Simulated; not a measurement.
Reaction (redistribution): `FC(F)(F)COBCl` + `S[CH2][GaH2]` → `SCBCl` + `FC(F)(F)C[O][GaH2]`

Program: an electronic-structure code. Geometries: PBE0-D4/def2-TZVP. ΔE: electronic, gas phase. CCSD(T)/CBS is the MP2 limit (def2-TZVPP, def2-QZVPP) plus CCSD(T) − MP2 in def2-TZVPP, frozen cores. DFT in def2-TZVPP. B3LYP here is the variant with VWN-RPA as its local correlation; programs differ in this. HSE06 is defined as in plane-wave codes. For Ga outer-core shells are correlated without core-valence functions, which leaves a few kJ/mol of doubt a bond. Scalar relativity is left out up to krypton. One conformer a species, not always the lowest. Close contacts that the SMILES don't draw, and that count in the energies: Ga···S 2.62 Å in `S[CH2][GaH2]`.

Q: Is it downhill or uphill in electronic energy at CCSD(T)/CBS, and by how much? (Estimate.)

A: Computed: Uphill: ΔE = +14.0 kcal/mol.

Q: What do these levels give: r2SCAN-D4, PBE0-D4, ωB97M-V, B2PLYP, B3LYP, r2SCANh, HSE06, BHLYP, LC-ωPBE, SCS-MP2/def2-TZVPP, CCSD(T)/def2-TZVPP, SCS-MP2/def2-QZVPP? (Best estimate.)

A: Computed: r2SCAN-D4 14.4, PBE0-D4 14.1, ωB97M-V 13.3, B2PLYP 12.9, B3LYP 12.7, r2SCANh 14.3, HSE06 14.3, BHLYP 11.9, LC-ωPBE 12.6, SCS-MP2/def2-TZVPP 12.6, CCSD(T)/def2-TZVPP 13.6, SCS-MP2/def2-QZVPP 12.7 kcal/mol.

Largest T1 diagnostic among the species: 0.014.

From BLYP to BHLYP (50 % exact exchange), in def2-TZVPP and without D4, ΔE moves by −0.9 kcal/mol. In def2-TZVPP, CCSD(T) changes the Hartree–Fock value by +4.3 kcal/mol (the triples alone add +0.8 kcal/mol) and MP2 changes it by +4.6 kcal/mol.

Wall times of runs on species here (8 to 11 atoms): LC-wPBE/def2-TZVPP single point (4 runs), 2.7 to 8 s each on 2 to 4 threads, plus one NVIDIA H100 GPU for one of the runs; PBE0-D4/def2-TZVP vibrational analysis (3 runs), 93 s to 4.6 min each on 2 to 4 threads. They ran on Arm Neoverse V2 or Intel Xeon Platinum 8259CL (where recorded). Some hosts and some GPUs were shared, so the times are rough. The program was a development build.
